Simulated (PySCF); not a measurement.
**Radial density of Np⁶⁰⁺ (neptunium, charge +60)**

UHF, [Ar] 3d10 4s2 4p3, high-spin 4S determinant. Calculation: PySCF 2.14, in an even-tempered Gaussian basis (18 s from 9.5 bohr⁻², ratio 2.5; 14 p from 12 bohr⁻², ratio 2.5; 7 d from 22 bohr⁻², ratio 2.5; 4 f from 58 bohr⁻², ratio 2.7; 4 g from 87 bohr⁻², ratio 2.7); scalar relativity by spin-free X2C-1e.

```
r (bohr)  4πr²ρ (e/bohr)  4πr²(ρα − ρβ)
  0.0110           131.6         0.8733
  0.0186           117.7         2.3183
  0.0312           164.2         3.0990
  0.0525           162.4         0.2443
  0.0884           137.7         4.0404
   0.149           131.1         1.4011
   0.250           37.40        11.0641
   0.421           8.617         5.6421
   0.707         0.03358         0.0182
```

Densities and radii are taken from the X2C orbitals without a picture-change correction, which distorts them close to the nucleus.

Spin-orbit coupling, which splits the p, d and f shells strongly at this Z, is absent. Spin-orbit coupling is strong in this species (close to jj coupling), so the high-spin LS determinant is a model state, not a physical level.
